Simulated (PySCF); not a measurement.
PySCF 2.14 output of an unrestricted PBEsol calculation on a single atom or ion in aug-cc-pVTZ-DK3 (9s8p6d3f, 84 functions), with the spin-free X2C one-electron Hamiltonian (Gaussian nucleus):

```
SCF conv_tol = 1e-09
number electrons alpha = 44  beta = 42
    J. P. Perdew, A. Ruzsinszky, G. I. Csonka, O. A. Vydrov, G. E. Scuseria, L. A. Constantin, X. Zhou, and K. Burke.,  Phys. Rev. Lett. 100, 136406 (2008)
    J. P. Perdew, A. Ruzsinszky, G. I. Csonka, O. A. Vydrov, G. E. Scuseria, L. A. Constantin, X. Zhou, and K. Burke.,  Phys. Rev. Lett. 100, 136406 (2008)
cycle= 1 E= -23552.8756818374  delta_E= -0.0121  |g|= 0.0216  |ddm|= 1.06
cycle= 2 E= -23552.8756974022  delta_E= -1.56e-05  |g|= 0.0167  |ddm|= 0.148
cycle= 3 E= -23552.8758001987  delta_E= -0.000103  |g|= 0.00311  |ddm|= 0.0361
cycle= 4 E= -23552.8758013259  delta_E= -1.13e-06  |g|= 0.000269  |ddm|= 0.00852
cycle= 5 E= -23552.8758013753  delta_E= -4.94e-08  |g|= 2.76e-05  |ddm|= 0.00244
cycle= 6 E= -23552.8758013751  delta_E= 1.86e-10  |g|= 1.13e-05  |ddm|= 0.000298
converged SCF energy = -23552.8758013751  <S^2> = 2.0014658  2S+1 = 3.0009771
```

The run itself started from symmetry-adapted Hartree-Fock orbitals and held the occupation by maximum overlap, on a logarithmic radial grid, so the iterations belong to that start.

Question: Which element, charge and spin multiplicity is this?

Answer: Rn (radon, neutral), multiplicity 3; the state was [Xe] 4f14 5d10 6s2 6p5 6d1, one real determinant (an excited configuration).

⟨L²⟩ = 7.95 against 12 for a pure F term, so this real determinant mixes terms. Spin-orbit coupling, absent here, splits the open shell strongly. The outer electron is Rydberg-like, and this basis confines it to a smaller radius and binds it less than a complete one would. At PBEsol the highest occupied level has a positive energy, so only the finite basis holds that electron; for this excited configuration the basis is too tight for the outer shell.
